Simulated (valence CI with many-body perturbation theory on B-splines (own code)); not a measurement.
**E1 line list for Db23+**

Calculated by relativistic CI+MBPT: four valence electrons over a frozen Dirac-Fock core [Xe] 4f14 5d10, a basis of 7 s, 7 p, 7 d, 7 f, 4 g, 2 h functions for each j, with the one-electron correlation potential Σ1, the two-electron term Σ2, the three-electron term Σ3, Breit, model QED; selected CI, second order for the rest, scaled by the run's own slope (own B-spline code, finite nucleus).

No measured spectrum was set against this ion. As an estimate, terms of the open shell hold to a few per cent of their energy, and close levels can change places; configurations with another count of f electrons can be misplaced by thousands of cm⁻¹. The start configuration was taken from a lighter ion of the sequence.

Lines 151 to 200 of 534 in falling wavelength, among levels below 42.627 eV, chosen from the strongest by gf and those to the six lowest levels. Wavelengths and rates use the calculated energies, so an error of 2000 cm⁻¹ moves a line at 92.03 nm by 1.8 % and its rate by three times that or more. Electric multipoles are in the length gauge, E1 and E2 with the static RPA response of the core. Weak lines are less certain than strong ones. Lines between different terms over intervals too small for the method are left out, as are lines whose strength nearly cancels. Where a level lies close to another of its J and parity, the split of strength between their lines is uncertain. The highest levels of a list are the least certain.

Levels are named by their leading jj configuration (3d3/2^4 stands for four electrons in 3d with j = 3/2), which in mixed levels can hold well under half, so a name can repeat and another be missing. Letters in brackets count levels of one name in rising energy.

| λ vac (nm) | Upper | Lower | A (s⁻¹) | S (a.u.) |
| --- | --- | --- | --- | --- |
| 92.03 | (5f5/2^2 5f7/2^2) J=4 [d] | (5f5/2 5f7/2^2 6s) J=4 [c] | 2.12e+05 | 7.33e-04 |
| 91.99 | (5f5/2 5f7/2^3) J=4 [d] | (5f5/2 5f7/2^2 6s) J=5 [e] | 2.92e+05 | 1.01e-03 |
| 91.91 | (5f5/2^2 5f7/2 6s) J=4 [d] | (5f5/2 5f7/2 6s^2) J=3 | 2.27e+04 | 7.82e-05 |
| 91.88 | (5f5/2^2 5f7/2^2) J=5 [e] | (5f5/2 5f7/2^2 6s) J=5 [c] | 4.20e+05 | 1.77e-03 |
| 91.82 | (5f5/2^2 5f7/2^2) J=8 [c] | (5f5/2 5f7/2^2 6s) J=9 | 1.01e+06 | 6.59e-03 |
| 91.63 | (5f5/2 5f7/2^3) J=4 [c] | (5f5/2 5f7/2^2 6s) J=4 [f] | 2.18e+05 | 7.44e-04 |
| 91.56 | (5f7/2^3 6s) J=2 [a] | (5f7/2^2 6s^2) J=2 | 9.52e+05 | 1.80e-03 |
| 91.46 | (5f5/2^3 5f7/2) J=4 [c] | (5f5/2^2 5f7/2 6s) J=5 [c] | 3.62e+05 | 1.23e-03 |
| 91.06 | (5f5/2 5f7/2^3) J=4 [c] | (5f5/2 5f7/2^2 6s) J=3 [d] | 2.41e+05 | 8.09e-04 |
| 91.05 | (5f5/2^2 5f7/2^2) J=2 [g] | (5f7/2^3 6s) J=2 [a] | 5.64e+05 | 1.05e-03 |
| 91.01 | (5f5/2^2 5f7/2^2) J=8 [a] | (5f5/2^2 5f7/2 6s) J=7 [b] | 1.40e+05 | 8.85e-04 |
| 90.95 | (5f5/2^2 5f7/2^2) J=4 [e] | (5f5/2 5f7/2^2 6s) J=3 [b] | 2.71e+05 | 9.05e-04 |
| 90.74 | (5f5/2^2 5f7/2^2) J=5 [e] | (5f5/2 5f7/2^2 6s) J=6 [c] | 3.01e+05 | 1.22e-03 |
| 90.64 | (5f7/2^3 6s) J=5 [a] | (5f7/2^2 6s^2) J=4 | 1.07e+06 | 4.34e-03 |
| 90.56 | (5f5/2^2 5f7/2^2) J=6 [c] | (5f5/2 5f7/2^2 6s) J=6 [b] | 1.65e+05 | 7.88e-04 |
| 90.51 | (5f5/2 5f7/2^3) J=6 [a] | (5f5/2 5f7/2^2 6s) J=6 [d] | 2.98e+05 | 1.42e-03 |
| 90.50 | (5f5/2^2 5f7/2^2) J=4 [f] | (5f5/2 5f7/2^2 6s) J=3 [c] | 1.68e+05 | 5.54e-04 |
| 90.36 | (5f5/2^2 5f7/2 6s) J=5 [d] | (5f5/2 5f7/2 6s^2) J=5 | 2.00e+04 | 8.00e-05 |
| 90.06 | (5f5/2^3 5f7/2) J=4 [b] | (5f5/2^2 5f7/2 6s) J=4 [b] | 3.27e+05 | 1.06e-03 |
| 89.99 | (5f5/2^2 5f7/2^2) J=2 [g] | (5f5/2 5f7/2^2 6s) J=3 [e] | 3.54e+05 | 6.37e-04 |
| 89.77 | (5f5/2 5f7/2^3) J=5 [c] | (5f5/2 5f7/2^2 6s) J=5 [e] | 4.87e+05 | 1.91e-03 |
| 89.77 | (5f5/2^2 5f7/2^2) J=4 [c] | (5f5/2 5f7/2^2 6s) J=3 [a] | 2.43e+05 | 7.82e-04 |
| 89.74 | (5f5/2^2 5f7/2^2) J=3 [b] | (5f5/2^2 5f7/2 6s) J=3 [d] | 5.32e+05 | 1.33e-03 |
| 89.57 | (5f5/2^2 5f7/2^2) J=2 [f] | (5f5/2 5f7/2^2 6s) J=2 [d] | 2.84e+05 | 5.03e-04 |
| 89.28 | (5f5/2 5f7/2^3) J=6 [a] | (5f5/2 5f7/2^2 6s) J=5 [d] | 6.63e+05 | 3.03e-03 |
| 89.05 | (5f5/2^2 5f7/2^2) J=5 [f] | (5f5/2 5f7/2^2 6s) J=5 [d] | 1.32e+05 | 5.07e-04 |
| 88.88 | (5f5/2 5f7/2^3) J=5 [c] | (5f7/2^3 6s) J=4 [a] | 2.61e+05 | 9.96e-04 |
| 88.20 | (5f5/2^2 5f7/2^2) J=5 [a] | (5f5/2^2 5f7/2 6s) J=6 [c] | 1.93e+05 | 7.19e-04 |
| 88.20 | (5f5/2 5f7/2^3) J=4 [d] | (5f5/2 5f7/2^2 6s) J=4 [f] | 1.87e+05 | 5.70e-04 |
| 88.18 | (5f5/2^2 5f7/2^2) J=5 [d] | (5f5/2 5f7/2^2 6s) J=5 [b] | 2.11e+05 | 7.86e-04 |
| 87.88 | (5f5/2 5f7/2^2 6s) J=4 [a] | (5f5/2 5f7/2 6s^2) J=3 | 2.15e+05 | 6.49e-04 |
| 87.79 | (5f5/2 5f7/2^2 6s) J=4 [a] | (5f5/2 5f7/2 6s^2) J=4 | 4.07e+04 | 1.22e-04 |
| 87.23 | (5f5/2^2 5f7/2^2) J=2 [f] | (5f5/2 5f7/2^2 6s) J=1 [c] | 9.17e+05 | 1.50e-03 |
| 87.10 | (5f5/2^2 5f7/2^2) J=2 [f] | (5f5/2 5f7/2^2 6s) J=3 [c] | 4.80e+05 | 7.83e-04 |
| 87.07 | (5f5/2^2 5f7/2 6s) J=4 [a] | (5f5/2^2 6s^2) J=4 | 6.21e+04 | 1.82e-04 |
| 86.95 | (5f5/2 5f7/2^3) J=5 [a] | (5f5/2 5f7/2^2 6s) J=5 [d] | 2.44e+05 | 8.70e-04 |
| 86.92 | (5f5/2^2 5f7/2 6s) J=1 [a] | (5f5/2^2 6s^2) J=2 | 3.35e+05 | 3.26e-04 |
| 86.61 | (5f5/2^2 5f7/2^2) J=4 [f] | (5f5/2^2 5f7/2 6s) J=3 [e] | 4.01e+05 | 1.16e-03 |
| 86.61 | (5f5/2 5f7/2^2 6s) J=2 [b] | (5f5/2 5f7/2 6s^2) J=2 | 5.71e+05 | 9.15e-04 |
| 86.22 | (5f5/2^3 5f7/2) J=5 [b] | (5f5/2^2 5f7/2 6s) J=4 [a] | 2.79e+05 | 9.69e-04 |
| 86.14 | (5f7/2^3 6s) J=3 [a] | (5f7/2^2 6s^2) J=2 | 7.06e+05 | 1.56e-03 |
| 86.13 | (5f5/2^3 5f7/2) J=6 [b] | (5f5/2^2 5f7/2 6s) J=5 [c] | 1.89e+05 | 7.73e-04 |
| 86.06 | (5f5/2 5f7/2^3) J=9 | (5f5/2 5f7/2^2 6s) J=9 | 8.92e+04 | 5.33e-04 |
| 85.95 | (5f5/2^2 5f7/2 6s) J=4 [d] | (5f5/2 5f7/2 6s^2) J=5 | 1.86e+05 | 5.25e-04 |
| 85.75 | (5f5/2^2 5f7/2 6s) J=2 [b] | (5f5/2^2 6s^2) J=2 | 4.23e+05 | 6.58e-04 |
| 85.71 | (5f5/2 5f7/2^3) J=3 [b] | (5f5/2^2 5f7/2 6s) J=3 [e] | 2.39e+05 | 5.20e-04 |
| 85.69 | (5f5/2 5f7/2^3) J=4 [a] | (5f5/2 5f7/2^2 6s) J=4 [d] | 2.98e+05 | 8.34e-04 |
| 85.60 | (5f7/2^4) J=5 | (5f7/2^3 6s) J=5 [b] | 7.83e+05 | 2.67e-03 |
| 85.26 | (5f5/2^2 5f7/2^2) J=4 [c] | (5f5/2 5f7/2^2 6s) J=4 [a] | 4.36e+05 | 1.20e-03 |
| 84.85 | (5f7/2^3 6s) J=7 | (5f7/2^2 6s^2) J=6 | 1.26e+05 | 5.71e-04 |

Timing: the calculation behind this needed 5.2 min of wall time on one thread of Intel Xeon at 2.3 GHz. The host was shared with other jobs, which can slow a run.
